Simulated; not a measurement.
Consider the hydrogenolysis of a C–B bond: `CSC(=N)BO` + H₂ → `CSC=N` + `BO`.

Isolated molecules relaxed with PBE0-D4/def2-TZVP; ΔE leaves out vibrations. CCSD(T)/CBS adds triple-zeta CCSD(T) − MP2 to the extrapolated MP2 energy (def2 sets, frozen cores). This one scheme is used for every species. DFT in def2-TZVPP. Each species was taken in one conformer, which may not be the lowest.

```csv
level,ΔE (kcal/mol)
r2SCAN-D4,0.3
PBE0-D4,-0.8
MP2/def2-SVP,-0.8
SCS-MP2/def2-QZVPP,-2.2
```

Question: What does CCSD(T)/CBS give? (Estimate.)

Answer: Computed: -1.0 kcal/mol. The listed levels differ from it by 1.3, 0.2, 0.2, -1.2 kcal/mol.

Question: What do rigid-rotor, harmonic-oscillator terms from PBE0-D4/def2-TZVP frequencies (298.15 K, 1 bar) make of the CCSD(T)/CBS value? (Best estimate.)

Answer: the program gave: ΔZPE = +4.0 kcal/mol, ΔH = +2.0 kcal/mol, ΔS = 45 J/(mol·K), ΔG = -1.2 kcal/mol.

Largest T1 diagnostic among the species: 0.015.

In def2-TZVPP, CCSD(T) changes the Hartree–Fock value by +8.6 kcal/mol (the triples alone add +1.9 kcal/mol) and MP2 changes it by +9.3 kcal/mol. From r2SCAN to r2SCAN0 (25 % exact exchange), in def2-TZVPP and without D4, ΔE moves by −1.6 kcal/mol. The D4 term adds +2.6 kcal/mol with B3LYP and +1.5 kcal/mol with PBE0; it sums over pairs of atoms, weighted by their polarisabilities, and B3LYP, whose exchange is more repulsive, gets the larger term.

B3LYP here is the variant with VWN-RPA as its local correlation; programs differ in this.

CCSD(T)/CBS has its own doubt, a few kJ/mol and more with outer-core shells, so smaller differences from it don't rank the levels.

Wall times of runs on species here (2 to 12 atoms): CCSD(T)/def2-SVP single point (4 runs), 0.1 to 6 s each; r2SCAN-D4/def2-TZVPP single point (4 runs), 0.2 to 4.5 s each; MP2/def2-QZVPP single point (2 runs), 20 to 34 s each; PBE0-D4/def2-TZVP vibrational analysis (4 runs), 0.15 s to 3.8 min each. They ran on 2 to 4 threads of Arm Neoverse V2 or Intel Xeon Platinum 8375C (where recorded). Some hosts were shared with other jobs. The program was a development build.
